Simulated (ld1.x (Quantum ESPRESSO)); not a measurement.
## lutetium: ultrasoft pseudisation with PBE, scalar-relativistic reference atom.

```
Element                 : lutetium (Lu)
Generator               : ld1.x (Quantum ESPRESSO) 7.5
Type                    : ultrasoft
Functional              : PBE
Relativity              : scalar-relativistic
Frozen core             : [Kr] 4d10
Valence charge          : 25
Reference configuration : 4f14 5s2 5p6 5d1 6s2 6p0
Partial waves           : 5s (bound): rcut 1.60, rcutus 2.20 bohr; 6s (bound): rcut 1.60, rcutus 2.20 bohr; 5p (bound): rcut 2.05, rcutus 2.40 bohr; 6p (bound, empty): rcut 2.05, rcutus 2.40 bohr; 5d (bound): rcut 2.30, rcutus 2.60 bohr; 5d channel at 2.95 Ry: rcut 2.30, rcutus 2.60 bohr; 4f (bound): rcut 1.05, rcutus 1.30 bohr; 4f channel at 1.1 Ry: rcut 1.05, rcutus 1.30 bohr
Local potential         : all-electron potential smoothed inside 1.10 bohr (lloc = -1)
Core correction         : none
Augmentation charge     : PSQ, radius 0.80 bohr
```

Results:

```
Configuration tests                       : test run stopped at test 3 of 7 (negative rho)
Lowest eigenvalue of the overlap operator : -0.65 (p channel); it is negative, so in a basis up to 400 Ry S is not positive definite and the file is unfit for use
Density cutoff estimated by the generator : 1038 Ry
```

The ghost test of this file was not conclusive. Its overlap operator is not positive definite in a basis up to 400 Ry (lowest eigenvalue s -0.09, p -0.65), so the file is unfit for use: the generalised eigenproblem breaks down once the basis is large enough, and its test numbers describe a broken file.

Generation and tests took about 2.4 s on one core of a shared server CPU.
